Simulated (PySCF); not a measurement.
Predicted spectroscopic data

Relativity neglected, one computed conformer, in vacuum, one averaged value for each set of equivalent atoms. Structure optimised with GFN2-xTB; σ from GIAO-PBE0/pcSseg-1; PySCF 2.14.0 with density-fitted response routines.

δ = σ(ref) − σ, references computed at the same level: TMS for ¹H, ¹³C. Splittings of carbon signals by F and P are missing where no couplings were computed. Where no couplings were computed, multiplicities follow the n + 1 count of equivalent neighbours, and m marks all less simple cases (inequivalent or close neighbours, rings, F or P nearby). Shifts are as computed. Against solution values, carbons near 30 ppm lie about +3 ppm off and those near 130 ppm about +5 ppm. Of 1211 compounds with measured shifts, 218 miss one by over three times the rms of a fit or turn the order of signals round; such compounds aren't used in these exercises. OH and NH positions are gas-phase values without hydrogen bonding to other molecules.

Compound 1 (C₅H₆O₂). ¹H NMR (400 MHz, computed): δ 7.51 (m, 1H), 6.62 (m, 1H), 6.53 (m, 1H), 4.91 (s, 2H), 0.80 (br s, 1H). ¹³C{¹H} NMR (computed): δ 161.4 (C), 146.9 (CH), 117.5 (CH), 114.7 (CH), 63.3 (CH2). Structure: SMILES OCc1ccco1.

Compound 2 (C₄H₄F₄OSi). ¹H NMR (400 MHz, computed): δ 10.44 (m, 1H), 7.24 (m, 1H), 5.42 (m, 2H). ¹³C{¹H} NMR (computed): δ 202.2 (CH), 157.4 (C), 153.3 (CH), 130.7 (C). Structure: `[SiH2](/C(C=O)=C/C(F)(F)F)F`.

Compound 3 (C₅H₆F₂O₂). ¹H NMR (400 MHz, computed): δ 4.00 (s, 3H), 2.31 (s, 3H). ¹³C{¹H} NMR (computed): δ 170.5 (C), 158.0 (C), 141.1 (C), 56.1 (CH3), 13.2 (CH3). Structure: `FC(/C(=C(\OC)C)F)=O`.

Time and hardware: 3 timed runs behind this (PBE0/pcSseg-1 NMR shielding; inputs of 13 to 15 atoms) needed 14 s to 1.7 min of wall time each, on one thread of Intel Xeon at 2.5 GHz (where recorded). Some hosts were shared with other jobs, which can slow a run.
